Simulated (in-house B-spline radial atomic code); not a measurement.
Configurations of the einsteinium ion Es⁵⁺, with energies counted from [Rn] (5f5/2)6 (5f7/2)2. All numbers are computed (Dirac-Hartree-Fock, average of each configuration as written; Fermi nucleus of rms radius 5.85048 fm) with a radial B-spline atomic code at the basis-set limit, not measured. Energies include first-order Breit, QED and recoil terms.

Occupations are held fixed; configurations that lie above the ionisation limit could autoionise.

| configuration | E - E(ref) (eV) | highest orbital | its <r> (bohr) |
| --- | --- | --- | --- |
| [Rn] (5f5/2)5 (5f7/2)3 | 3.3523 | 5f7/2 | 1.023 |
| [Rn] (5f5/2)3 (5f7/2)5 | 7.9972 | 5f7/2 | 1.02 |
| [Rn] (5f5/2)3 (5f7/2)4 (8d5/2)1 | 63.416 | 8d5/2 | 6.429 |
| [Xe] 4f14 5d10 (5f5/2)2 (5f7/2)6 6s2 (6p1/2)2 (6p3/2)3 (6g7/2)1 | 79.098 | 6g7/2 | 7.07 |
| [Xe] 4f14 5d10 (5f5/2)2 (5f7/2)6 6s2 (6p1/2)1 (6p3/2)4 8s1 | 82.462 | 8s1/2 | 4.533 |
| [Xe] 4f14 (5d3/2)3 (5d5/2)6 (5f5/2)5 (5f7/2)3 6s2 6p6 7s1 | 178.04 | 7s1/2 | 2.591 |
| [Xe] 4f14 (5d3/2)3 (5d5/2)6 (5f5/2)3 (5f7/2)5 6s2 6p6 10s1 | 216.39 | 10s1/2 | 9.773 |
| [Xe] (4f5/2)5 (4f7/2)8 5d10 (5f5/2)6 (5f7/2)2 6s2 6p6 (7d3/2)1 | 613.75 | 7d3/2 | 3.911 |

Problem. Order these further configurations by energy, lowest first.
A. [Rn] (5f5/2)4 (5f7/2)3 (9p1/2)1
B. [Xe] 4f14 5d10 (5f7/2)8 6s2 (6p1/2)1 (6p3/2)4 7s1
C. [Rn] (5f7/2)8
D. [Rn] (5f5/2)2 (5f7/2)5 (7p3/2)1
E. [Xe] 4f14 (5d3/2)4 (5d5/2)5 (5f5/2)2 (5f7/2)6 6s2 6p6 (10p3/2)1

Solution. C (9.7958 eV), D (44.993 eV), B (61.024 eV), A (62.804 eV), E (207.94 eV).

Problem. How far above the reference does [Xe] (4f5/2)5 (4f7/2)8 5d10 (5f5/2)6 (5f7/2)2 6s2 6p6 (9d3/2)1 lie?

Solution. 629.74 eV; its least bound orbital is 9d3/2 with <r> = 9.158 bohr.

Problem. How far above the reference does [Rn] (5f5/2)3 (5f7/2)4 9s1 lie?

Solution. 63.51 eV; its least bound orbital is 9s1/2 with <r> = 6.904 bohr.

Problem. How far above the reference does [Xe] 4f14 5d10 (5f5/2)3 (5f7/2)5 6s2 (6p1/2)1 (6p3/2)4 (6d5/2)1 lie?

Solution. 55.73 eV; its least bound orbital is 6d5/2 with <r> = 1.994 bohr.

Timing: 17 timed runs behind this took 1.5 to 2.1 s of wall time each (median 1.9 s), on one thread (processor not recorded).
